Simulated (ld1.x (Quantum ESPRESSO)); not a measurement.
PW91 PAW dataset for iridium (Ir), scalar-relativistic all-electron reference.

The input file (ld1.x (Quantum ESPRESSO) 7.5):

```
&input
   title='Ir', zed=77., rel=1, dft='PW91', iswitch=3,
   config='[Xe] 4f14 5d7 6s1 6p1',
   nld=3, rlderiv=1.75, eminld=-9.0, emaxld=5.0, deld=0.04
 /
 &inputp
   pseudotype=3, lpaw=.true., tm=.true., lloc=-1, rcloc=1.10,
   nlcc=.true., new_core_ps=.true.,
   which_augfun='PSQ', rmatch_augfun_nc=.true.,
   file_pseudopw='Ir.UPF', file_wfcaegen='ae.wfc', file_wfcncgen='nc.wfc', file_beta='beta', file_chi='chi', file_wfcusgen='us.wfc'
 /
6
5S  1  0   2.00   0.00  1.35  1.50  0.0
6S  2  0   1.00   0.00  1.35  1.50  0.0
5P  2  1   6.00   0.00  1.50  1.60  0.0
6P  3  1   1.00   0.00  1.50  1.60  0.0
5D  3  2   7.00   0.00  1.15  1.40  0.0
5D  3  2   0.00   4.60  1.15  1.40  0.0
 &test
   configts(1)='5s2 5p6 5d7 6s1 6p1'
 /
```

Command:

```bash
ld1.x < Ir.in > Ir.out
```

The program printed (shortened: banner, matrices, multipoles, cross overlaps and the repeated all-electron block are left out):

```
Program LD1 v.7.5
     --------------------------- All-electron run ----------------------------

     Ir
     scalar relativistic calculation

     atomic number is 77.00
     dft =PW91   lsd =0 sic =0 latt =0  beta=0.20 tr2=1.0E-14
     Exchange-correlation= PW91
                           (   1   4   2   2   0   0   0)
     mesh =1277 r(mesh) = 100.10249 a.u. xmin = -7.00 dx = 0.01250
     1 Ry =  13.60569312 eV, c = 137.03599908

     n l     nl                  e(Ry)          e(Ha)          e(eV)
     1 0     1S 1( 2.00)     -5596.6963     -2798.3482    -76146.9328
     2 0     2S 1( 2.00)      -979.1620      -489.5810    -13322.1772
     2 1     2P 1( 6.00)      -850.5823      -425.2911    -11572.7617
     3 0     3S 1( 2.00)      -229.1246      -114.5623     -3117.3996
     3 1     3P 1( 6.00)      -191.5354       -95.7677     -2605.9723
     4 0     4S 1( 2.00)       -48.9870       -24.4935      -666.5017
     4 1     4P 1( 6.00)       -36.6609       -18.3304      -498.7964
     3 2     3D 1(10.00)      -150.1854       -75.0927     -2043.3769
     5 0     5S 1( 2.00)        -7.3486        -3.6743       -99.9826
     5 1     5P 1( 6.00)        -4.1658        -2.0829       -56.6788
     4 2     4D 1(10.00)       -21.5313       -10.7657      -292.9488
     4 3     4F 1(14.00)        -4.7166        -2.3583       -64.1725
     5 2     5D 1( 7.00)        -0.6602        -0.3301        -8.9830
     6 0     6S 1( 1.00)        -0.5660        -0.2830        -7.7003
     6 1     6P 1( 1.00)        -0.1571        -0.0785        -2.1374

     final scf error:  1.2E-15 reached in  30 iterations

     Etot =  -35658.180687 Ry,  -17829.090344 Ha, -485154.263752 eV

     Ekin =   39654.058498 Ry,   19827.029249 Ha,  539520.951003 eV
     Encl =  -88479.936043 Ry,  -44239.968022 Ha,-1203830.857347 eV
     Eh   =   13863.094900 Ry,    6931.547450 Ha,  188617.014949 eV
     Exc  =    -695.398042 Ry,    -347.699021 Ha,   -9461.372356 eV

     normalization and overlap integrals

     s(1S/1S) =  1.000000  <r> =   0.0174  <r2> =    0.0004  r(max) =   0.0108
     s(2S/2S) =  1.000000  <r> =   0.0736  <r2> =    0.0064  r(max) =   0.0620
     s(2P/2P) =  1.000000  <r> =   0.0662  <r2> =    0.0054  r(max) =   0.0514
     s(3S/3S) =  1.000000  <r> =   0.1904  <r2> =    0.0415  r(max) =   0.1749
     s(3P/3P) =  1.000000  <r> =   0.1913  <r2> =    0.0424  r(max) =   0.1749
     s(4S/4S) =  1.000000  <r> =   0.4233  <r2> =    0.2022  r(max) =   0.3990
     s(4P/4P) =  1.000000  <r> =   0.4505  <r2> =    0.2307  r(max) =   0.4195
     s(3D/3D) =  1.000000  <r> =   0.1733  <r2> =    0.0352  r(max) =   0.1414
     s(5S/5S) =  1.000000  <r> =   0.9775  <r2> =    1.0725  r(max) =   0.8880
     s(5P/5P) =  1.000000  <r> =   1.1332  <r2> =    1.4538  r(max) =   1.0062
     s(4D/4D) =  1.000000  <r> =   0.4784  <r2> =    0.2647  r(max) =   0.4247
     s(4F/4F) =  1.000000  <r> =   0.5352  <r2> =    0.3510  r(max) =   0.3940
     s(5D/5D) =  1.000000  <r> =   1.6930  <r2> =    3.4309  r(max) =   1.2920
     s(6S/6S) =  1.000000  <r> =   2.8186  <r2> =    9.0747  r(max) =   2.3542
     s(6P/6P) =  1.000000  <r> =   4.3100  <r2> =   21.9892  r(max) =   3.2992

     ------------------------ End of All-electron run ------------------------

     --------------------- Generating PAW atomic setup --------------------

      Generating local potential from pseudized AE potential:
      Matching radius rcloc =   1.1000

      Local pseudo, rcloc= 1.112 Estimated cut-off energy=    20.21 Ry

      Computing core charge for nlcc:

       r > 0.77 : true rho core
      Core charge pseudized with two Bessel functions
      Integrated core pseudo-charge :  31.08
      Wfc-us  5S rcutus= 1.501  Estimated cut-off energy=    24.37 Ry
      Wfc-us  6S rcutus= 1.501  Estimated cut-off energy=    48.43 Ry
      Wfc-us  5P rcutus= 1.618  Estimated cut-off energy=    32.19 Ry
      Wfc-us  6P rcutus= 1.618  Estimated cut-off energy=    57.15 Ry
      Wfc-us  5D rcutus= 1.393  Estimated cut-off energy=    57.68 Ry
      Wfc-us  5D rcutus= 1.393  Estimated cut-off energy=    75.39 Ry

     Required augmentation: PSQ   radius:    1.600000

     Q pseudized with Bessel functions
     Expected ecutrho=     310.2681 due to l1=  2   l2=  2

     Estimated PAW energy = -876.151724 Ryd

     ------------------- End of pseudopotential generation -------------------

     Computing logarithmic derivative in   1.75499
     Computing logarithmic derivative in   1.75499
     Computing the partial wave expansion
     R is outside the sphere for l=    0 j= 0.00
     R is outside the sphere for l=    0 j= 0.00
     R is outside the sphere for l=    1 j= 0.00
     R is outside the sphere for l=    1 j= 0.00
     R is outside the sphere for l=    2 j= 0.00
     R is outside the sphere for l=    2 j= 0.00

     ---------------------- Testing the pseudopotential ----------------------

     Ir
     scalar relativistic calculation

     atomic number is 77.00   valence charge is 17.00
     dft = SLA  PW   GGX  GGC   lsd =0 sic =0 latt =0  beta=0.20 tr2=1.0E-14
     mesh =1277 r(mesh) = 100.10249 xmin = -7.00 dx = 0.01250

     n l     nl             e AE (Ry)        e PS (Ry)    De AE-PS (Ry)
     1 0     5S   1( 2.00)       -7.34858       -7.34839       -0.00019
     2 1     5P   1( 6.00)       -4.16582       -4.16567       -0.00015
     3 2     5D   1( 7.00)       -0.66024       -0.66020       -0.00004
     2 0     6S   1( 1.00)       -0.56596       -0.56592       -0.00004
     3 1     6P   1( 1.00)       -0.15710       -0.15709       -0.00001

     eps = 6.6E-15  iter = 20

     Etot =  -35658.180687 Ry,  -17829.090344 Ha, -485154.263752 eV
     Etotps =  -876.151697 Ry,    -438.075849 Ha,  -11920.651121 eV

     Ekin =     367.546181 Ry,     183.773091 Ha,    5000.720552 eV
     Encl =    -719.611331 Ry,    -359.805665 Ha,   -9790.810936 eV
     Ehrt =     171.310223 Ry,      85.655112 Ha,    2330.794323 eV
     Ecxc =    -695.396771 Ry,    -347.698385 Ha,   -9461.355061 eV
     (Ecc =    -133.105666 Ry,     -66.552833 Ha,   -1810.994845 eV)

     ---------------------- End of pseudopotential test ----------------------
```

The ghost test of this file was not conclusive. Its overlap operator is not positive definite in a basis up to 400 Ry (lowest eigenvalue s -0.14), so the file is unfit for use: the generalised eigenproblem breaks down once the basis is large enough, and its test numbers describe a broken file.

Generation and configuration tests took about 2.8 s on one core of a shared server CPU.

Transferability test of the new file with ld1.x, input:

```
&input
   title='Ir', zed=77., rel=1, dft='PW91', iswitch=2,
   config='[Xe] 4f14 5d7 6s1 6p1'
 /
 &test
   file_pseudo='Ir.UPF', nconf=8,
   configts(1)='5s2 5p6 5d7 6s1 6p1',
   configts(2)='5s2 5p6 5d7 6s2 6p0',
   configts(3)='5s2 5p6 5d7 6s1 6p0',
   configts(4)='5s2 5p6 5d7 6s0 6p0',
   configts(5)='5s1 5p6 5d7 6s2 6p0',
   configts(6)='5s2 5p6 5d7.5 6s1.5 6p0',
   configts(7)='5s2 5p6 5d6 6s2 6p0',
   configts(8)='5s2 5p6 5d8 6s0 6p0'
 /
```

```bash
ld1.x < Ir.test.in > Ir.test.out
```

Pseudopotential blocks of its output, shortened (energy terms left out):

```
     ---------------------- Testing the pseudopotential ----------------------

     n l     nl             e AE (Ry)        e PS (Ry)    De AE-PS (Ry)
     1 0     5S   1( 2.00)       -7.34858       -7.34839       -0.00019
     2 1     5P   1( 6.00)       -4.16582       -4.16567       -0.00015
     3 2     5D   1( 7.00)       -0.66024       -0.66020       -0.00004
     2 0     6S   1( 1.00)       -0.56596       -0.56592       -0.00004
     3 1     6P   1( 1.00)       -0.15710       -0.15709       -0.00001

     eps = 1.4E-15  iter = 18

     Etot =  -35658.180687 Ry,  -17829.090344 Ha, -485154.263753 eV
     Etotps =  -876.151697 Ry,    -438.075848 Ha,  -11920.651112 eV

     ---------------------- End of pseudopotential test ----------------------

          ---------------------- Testing the pseudopotential ----------------------

     n l     nl             e AE (Ry)        e PS (Ry)    De AE-PS (Ry)
     1 0     5S   1( 2.00)       -7.20876       -7.20871       -0.00004
     2 1     5P   1( 6.00)       -4.02522       -4.02510       -0.00013
     3 2     5D   1( 7.00)       -0.52945       -0.52940       -0.00006
     2 0     6S   1( 2.00)       -0.47018       -0.47011       -0.00006
     3 1     6P   1( 0.00)       -0.09416       -0.09412       -0.00003

     eps = 6.5E-15  iter = 19

     Etot =  -35658.573443 Ry,  -17829.286721 Ha, -485159.607467 eV
     Etotps =  -876.544535 Ry,    -438.272267 Ha,  -11925.995946 eV
     dEtot_ae =      -0.392756 Ry
     dEtot_ps =      -0.392838 Ry,   Delta E=       0.000082 Ry

     ---------------------- End of pseudopotential test ----------------------

          ---------------------- Testing the pseudopotential ----------------------

     n l     nl             e AE (Ry)        e PS (Ry)    De AE-PS (Ry)
     1 0     5S   1( 2.00)       -7.82109       -7.82098       -0.00011
     2 1     5P   1( 6.00)       -4.63971       -4.63959       -0.00012
     3 2     5D   1( 7.00)       -1.13137       -1.13131       -0.00006
     2 0     6S   1( 1.00)       -1.00303       -1.00301       -0.00002
     3 1     6P   1( 0.00)       -0.53559       -0.53557       -0.00002

     eps = 6.3E-16  iter =  9

     Etot =  -35657.841881 Ry,  -17828.920940 Ha, -485149.654056 eV
     Etotps =  -875.812748 Ry,    -437.906374 Ha,  -11916.039488 eV
     dEtot_ae =       0.338806 Ry
     dEtot_ps =       0.338948 Ry,   Delta E=      -0.000142 Ry

     ---------------------- End of pseudopotential test ----------------------

          ---------------------- Testing the pseudopotential ----------------------

     n l     nl             e AE (Ry)        e PS (Ry)    De AE-PS (Ry)
     1 0     5S   1( 2.00)       -8.51039       -8.51034       -0.00005
     2 1     5P   1( 6.00)       -5.32973       -5.32969       -0.00004
     3 2     5D   1( 7.00)       -1.79979       -1.79976       -0.00003
     2 0     6S   1( 0.00)       -1.58585       -1.58587        0.00002
     3 1     6P   1( 0.00)       -1.04237       -1.04239        0.00002

     eps = 5.5E-15  iter = 10

     Etot =  -35656.551707 Ry,  -17828.275853 Ha, -485132.100349 eV
     Etotps =  -874.522133 Ry,    -437.261066 Ha,  -11898.479770 eV
     dEtot_ae =       1.628980 Ry
     dEtot_ps =       1.629564 Ry,   Delta E=      -0.000583 Ry

     ---------------------- End of pseudopotential test ----------------------

          ---------------------- Testing the pseudopotential ----------------------

     n l     nl             e AE (Ry)        e PS (Ry)    De AE-PS (Ry)
     1 0     5S   1( 1.00)       -8.25513       -8.26685        0.01173  !
     2 1     5P   1( 6.00)       -5.02010       -5.02870        0.00859  !
     3 2     5D   1( 7.00)       -1.38080       -1.38272        0.00192
     2 0     6S   1( 2.00)       -1.09890       -1.09878       -0.00012
     3 1     6P   1( 0.00)       -0.58643       -0.58699        0.00056

     eps = 5.2E-15  iter = 20

     Etot =  -35650.860984 Ry,  -17825.430492 Ha, -485054.674118 eV
     Etotps =  -868.820773 Ry,    -434.410386 Ha,  -11820.908816 eV
     dEtot_ae =       7.319703 Ry
     dEtot_ps =       7.330924 Ry,   Delta E=      -0.011220 Ry

     ---------------------- End of pseudopotential test ----------------------

          ---------------------- Testing the pseudopotential ----------------------

     n l     nl             e AE (Ry)        e PS (Ry)    De AE-PS (Ry)
     1 0     5S   1( 2.00)       -7.11212       -7.11171       -0.00042
     2 1     5P   1( 6.00)       -3.93476       -3.93441       -0.00036
     3 2     5D   1( 7.50)       -0.46398       -0.46388       -0.00009
     2 0     6S   1( 1.50)       -0.44087       -0.44084       -0.00003
     3 1     6P   1( 0.00)       -0.08276       -0.08274       -0.00001

     eps = 7.1E-15  iter = 17

     Etot =  -35658.594070 Ry,  -17829.297035 Ha, -485159.888109 eV
     Etotps =  -876.565007 Ry,    -438.282504 Ha,  -11926.274493 eV
     dEtot_ae =      -0.413383 Ry
     dEtot_ps =      -0.413311 Ry,   Delta E=      -0.000072 Ry

     ---------------------- End of pseudopotential test ----------------------

          ---------------------- Testing the pseudopotential ----------------------

     n l     nl             e AE (Ry)        e PS (Ry)    De AE-PS (Ry)
     1 0     5S   1( 2.00)       -8.05217       -8.05344        0.00127
     2 1     5P   1( 6.00)       -4.85521       -4.85606        0.00085
     3 2     5D   1( 6.00)       -1.29254       -1.29275        0.00022
     2 0     6S   1( 2.00)       -1.08218       -1.08214       -0.00004
     3 1     6P   1( 0.00)       -0.58135       -0.58134       -0.00002

     eps = 2.5E-15  iter = 18

     Etot =  -35657.672937 Ry,  -17828.836468 Ha, -485147.355457 eV
     Etotps =  -875.643952 Ry,    -437.821976 Ha,  -11913.742892 eV
     dEtot_ae =       0.507750 Ry
     dEtot_ps =       0.507745 Ry,   Delta E=       0.000006 Ry

     ---------------------- End of pseudopotential test ----------------------

          ---------------------- Testing the pseudopotential ----------------------

     n l     nl             e AE (Ry)        e PS (Ry)    De AE-PS (Ry)
     1 0     5S   1( 2.00)       -7.60648       -7.60551       -0.00097
     2 1     5P   1( 6.00)       -4.43844       -4.43779       -0.00065
     3 2     5D   1( 8.00)       -0.98121       -0.98107       -0.00014
     2 0     6S   1( 0.00)       -0.92696       -0.92701        0.00005
     3 1     6P   1( 0.00)       -0.49170       -0.49174        0.00004

     eps = 3.7E-15  iter = 13

     Etot =  -35657.932822 Ry,  -17828.966411 Ha, -485150.891382 eV
     Etotps =  -875.903282 Ry,    -437.951641 Ha,  -11917.271255 eV
     dEtot_ae =       0.247865 Ry
     dEtot_ps =       0.248415 Ry,   Delta E=      -0.000550 Ry

     ---------------------- End of pseudopotential test ----------------------
```
